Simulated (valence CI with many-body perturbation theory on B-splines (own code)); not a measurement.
## Lv¹¹⁰⁺: magnetic and hyperfine properties of the levels

Calculated by configuration interaction combined with many-body perturbation theory (CI+MBPT): four valence electrons over a frozen Dirac-Fock core [He], radial functions for each j: 11 s, 11 p, 9 d, 7 f, 5 g, 2 h, 1 i, with the one-electron correlation potential Σ1 (screened to all orders), the two-electron term Σ2, the three-electron term Σ3, Breit, model QED; selected single and double excitations, second order for the rest (own B-spline code, finite nucleus).

No measured spectrum was set against this ion. As an estimate, large intervals hold to a few tenths of a per cent, small ones and those within an open d or f shell to about a per cent. Among the levels kept, up to 300 cm⁻¹ of a level comes from second order outside the variational space, and about a tenth of that is noise between levels of different J, which matters for small intervals. The start configuration was taken from a lighter ion of the sequence.

A/g_I is the dipole constant over the nuclear g factor μ/I (μ in nuclear magnetons, uniformly magnetised nucleus), B/Q the quadrupole constant per barn. Both hold the static response of the core; the bare values leave it out. Large factors of s and p1/2 electrons are usually good to 5 to 10 %; those of open d and f shells near neutrality can be off by tens of per cent, and small factors of p3/2, d and f electrons come from cancelling terms and can be off by a factor of two or in sign, in half-filled shells by more. B is blank for J = 1/2, where it vanishes, and for nearly pure S terms. Energies count from the lowest level. Levels with J = 0 are left out.

Levels are named by their leading jj configuration (3d3/2^4 stands for four electrons in 3d with j = 3/2), which in mixed levels can hold well under half, so a name can repeat and another be missing. Letters in brackets count levels of one name in rising energy.

| Level | E (eV) | g | A/g_I (MHz) | A/g_I bare | B/Q (MHz/b) | B/Q bare |
| --- | --- | --- | --- | --- | --- | --- |
| (2s^2 2p1/2 2p3/2) J=1 | 13762 | 1.423 | -3.38e+07 | -3.37e+07 | 4280000 | 4280000 |
| (2s^2 2p1/2 2p3/2) J=2 | 13768 | 1.058 | 4.14e+07 | 4.14e+07 | 8410000 | 8420000 |
| (2s 2p1/2^2 2p3/2) J=2 | 14250 | 1.398 | 8.88e+07 | 8.81e+07 | 8450000 | 8460000 |
| (2s 2p1/2^2 2p3/2) J=1 | 14428 | 1.084 | -8.14e+07 | -8.04e+07 | 4470000 | 4470000 |
| (2s^2 2p3/2^2) J=2 | 27697 | 1.239 | 3830000 | 3900000 | 154000 | 154000 |
| (2s 2p1/2 2p3/2^2) J=2 [a] | 28011 | 1.495 | 5.43e+07 | 5.37e+07 | 496000 | 496000 |
| (2s 2p1/2 2p3/2^2) J=3 | 28041 | 1.220 | 8.60e+07 | 8.55e+07 | -14600 | -14700 |
| (2s 2p1/2 2p3/2^2) J=2 [b] | 28250 | 0.975 | -5680000 | -5170000 | -334000 | -334000 |
| (2s 2p1/2 2p3/2^2) J=1 [a] | 28255 | 1.221 | 6.67e+07 | 6.63e+07 | -5630000 | -5630000 |
| (2s 2p1/2 2p3/2^2) J=1 [b] | 28257 | 1.228 | 6.42e+07 | 6.38e+07 | 5220000 | 5220000 |
| (2p1/2^2 2p3/2^2) J=2 | 28776 | 1.242 | 3620000 | 3810000 | 150000 | 151000 |
| (2s^2 2p1/2 3s) J=1 | 34078 | 1.224 | 1.27e+08 | 1.27e+08 | -38300 | -38400 |
| (2s^2 2p1/2 3p1/2) J=1 | 34197 | 0.556 | 1.01e+08 | 1.01e+08 | -9340 | -9350 |
| (2s 2p1/2^2 3s) J=1 | 34539 | 1.901 | 2.22e+08 | 2.20e+08 | 6530 | 6540 |
| (2s 2p1/2^2 3p1/2) J=1 | 34685 | 1.233 | 1.96e+08 | 1.95e+08 | -9830 | -9830 |
| (2s^2 2p1/2 3p3/2) J=2 | 38316 | 1.097 | 3.96e+07 | 3.96e+07 | 2910000 | 2910000 |
| (2s^2 2p1/2 3p3/2) J=1 | 38321 | 1.488 | -3.71e+07 | -3.70e+07 | 1460000 | 1470000 |
| (2s^2 2p1/2 3d3/2) J=2 | 38430 | 0.695 | 3.93e+07 | 3.92e+07 | 567000 | 569000 |
| (2s^2 2p1/2 3d3/2) J=1 | 38454 | 0.821 | -3.80e+07 | -3.80e+07 | 285000 | 286000 |
| (2s 2p1/2^2 3p3/2) J=2 | 38780 | 1.435 | 8.72e+07 | 8.64e+07 | 2900000 | 2900000 |
| (2s 2p1/2^2 3p3/2) J=1 | 38800 | 1.148 | -8.47e+07 | -8.38e+07 | 1480000 | 1480000 |
| (2s 2p1/2^2 3d3/2) J=2 | 38896 | 1.037 | 8.69e+07 | 8.61e+07 | 545000 | 547000 |
| (2s 2p1/2^2 3d3/2) J=1 | 38897 | 0.481 | -8.56e+07 | -8.48e+07 | 275000 | 276000 |
| (2s^2 2p1/2 3d5/2) J=3 | 39227 | 1.053 | 2.60e+07 | 2.60e+07 | 487000 | 489000 |
| (2s^2 2p1/2 3d5/2) J=2 | 39227 | 1.272 | -2.55e+07 | -2.54e+07 | 410000 | 411000 |
| (2s 2p1/2^2 3d5/2) J=3 | 39675 | 1.279 | 5.78e+07 | 5.73e+07 | 483000 | 485000 |
| (2s 2p1/2^2 3d5/2) J=2 | 39700 | 1.043 | -5.73e+07 | -5.68e+07 | 387000 | 389000 |
| (2s 2p3/2^3) J=2 | 42097 | 1.388 | 8.99e+07 | 8.91e+07 | -8680000 | -8690000 |
| (2s 2p3/2^3) J=1 | 42276 | 1.090 | -8.24e+07 | -8.14e+07 | -4110000 | -4110000 |
| (2p1/2 2p3/2^3) J=1 | 42658 | 1.423 | -3.44e+07 | -3.40e+07 | -4290000 | -4300000 |
| (2p1/2 2p3/2^3) J=2 | 42664 | 1.056 | 4.16e+07 | 4.17e+07 | -8730000 | -8740000 |

Time and hardware: the run behind this took 2.5 min on one thread of Arm Neoverse V2. The host was shared with other jobs.
